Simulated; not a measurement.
The protactinium ion Pa3+, 88 electrons, occupied as [Rn] 5f(5/2: 1, 7/2: 0) 6d(3/2: 1, 5/2: 0) (not the ground configuration).

Calculated with a radial shooting solver on a logarithmic mesh with Libxc functionals: Dirac Kohn-Sham, PBE, spin-unpolarised, spherical densities, finite nucleus; Fermi nuclear charge, rms radius 5.6995 fm.

Energy parts (eV):
total: -742462.09
kinetic: 902845.70
electron-nucleus: -1907836.02
Hartree: 275264.09
exchange-correlation: -12735.86

Orbitals (lengths in bohr, moments of r in powers of bohr; r(max) is where P^2 peaks):
orbital  occ.  eigenvalue (eV)   <1/r>       <r^4>      <r^2>    r(max)
1s1/2       2        -112655.6   120.1   2.080e-07  0.0002703  0.008290
2s1/2       2        -20975.79   30.30  0.00002838   0.003988   0.04938
2p1/2       2        -20239.39   30.28  0.00001626   0.002751   0.03532
2p3/2       4        -16614.48   22.50  0.00003017   0.003918   0.04413
3s1/2       2        -5294.773   11.04    0.001010    0.02579    0.1393
3p1/2       2        -4955.694   10.96   0.0008572    0.02317    0.1290
3p3/2       4        -4123.010   8.903    0.001346    0.02931    0.1465
3d3/2       4        -3576.573   8.806   0.0008546    0.02203    0.1128
3d5/2       6        -3406.604   8.386   0.0009731    0.02367    0.1174
4s1/2       2        -1358.844   4.731     0.02065     0.1200    0.3103
4p1/2       2        -1205.750   4.623     0.02107     0.1198    0.3062
4p3/2       4        -989.8983   3.917     0.03182     0.1476    0.3403
4d3/2       4        -743.4746   3.735     0.03370     0.1476    0.3284
4d5/2       6        -703.6427   3.588     0.03780     0.1566    0.3382
4f5/2       6        -380.1689   3.316     0.04145     0.1518    0.2887
4f7/2       8        -369.9001   3.260     0.04385     0.1563    0.2931
5s1/2       2        -319.8600   2.089      0.3810     0.5211    0.6476
5p1/2       2        -260.8639   1.978      0.4607     0.5679    0.6671
5p3/2       4        -210.5557   1.719      0.7004     0.6999    0.7387
5d3/2       4        -123.7316   1.496       1.212     0.8957    0.8016
5d5/2       6        -116.2652   1.442       1.374     0.9528    0.8252
6s1/2       2         -70.4004  0.8925       8.694      2.477     1.378
6p1/2       2         -53.0378  0.7968       13.48      3.051     1.500
6p3/2       4         -44.2077  0.6955       21.37      3.843     1.680
5f5/2       1         -27.7122  0.9324       11.13      2.394     1.080
5f7/2       0         -26.8918  0.9121       12.17      2.500     1.100
6d3/2       1         -23.6708  0.5109       74.03      6.975     2.157
6d5/2       0         -22.8245  0.4937       83.67      7.426     2.228

The highest occupied level is 6d3/2 at -23.671 eV. The configuration is held as typed, so some empty levels lie below it. Summed over all electrons, <r^2> = 55.31 bohr^2, which gives a Langevin (diamagnetic) susceptibility term of -43.8 x 10^-6 cm^3/mol. The electron density at the nucleus is 5.723e+06 e/bohr^3. The density falls to 0.001 e/bohr^3 at r = 3.84 bohr.

Run time: the calculation behind this took 0.23 s of wall time on one thread (processor not recorded).
